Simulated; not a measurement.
All-electron atom: Pa55+ in [Kr].

Method: non-relativistic Kohn-Sham, PBE, spin-polarised, spherical densities, point nucleus; relativity is left out, which matters for an element this heavy; computed with a radial shooting solver on a logarithmic mesh with Libxc functionals.

Energy parts (hartree):
total: -22682.9887
kinetic: 22680.9363
electron-nucleus: -49256.5804
Hartree: 4197.4328
exchange-correlation: -304.7774

Orbitals (lengths in bohr, moments of r in powers of bohr; <r^-3> diverges for s and p1/2):
| orbital | occ. | eigenvalue (hartree) | <r> | <r^-3> |
|---|---|---|---|---|
| 1s | 2 | -3719.453 | 0.01662 | - |
| 2s | 2 | -734.5066 | 0.06949 | - |
| 2p | 6 | -714.2513 | 0.05861 | 27240 |
| 3s | 2 | -261.4059 | 0.1702 | - |
| 3p | 6 | -251.9300 | 0.1612 | 6409 |
| 3d | 10 | -234.6422 | 0.1394 | 1163 |
| 4s | 2 | -128.8543 | 0.3292 | - |
| 4p | 6 | -124.5336 | 0.3240 | 2193 |

The highest occupied level is 4p at -3388.7 eV. Summed over all electrons, <r^2> = 1.462 bohr^2, which gives a Langevin (diamagnetic) susceptibility term of -1.16 x 10^-6 cm^3/mol. Virial ratio -V/T = 2.00009. The electron density at the nucleus is 5.446e+05 e/bohr^3.

The run behind this took 0.14 s on one thread (processor not recorded).
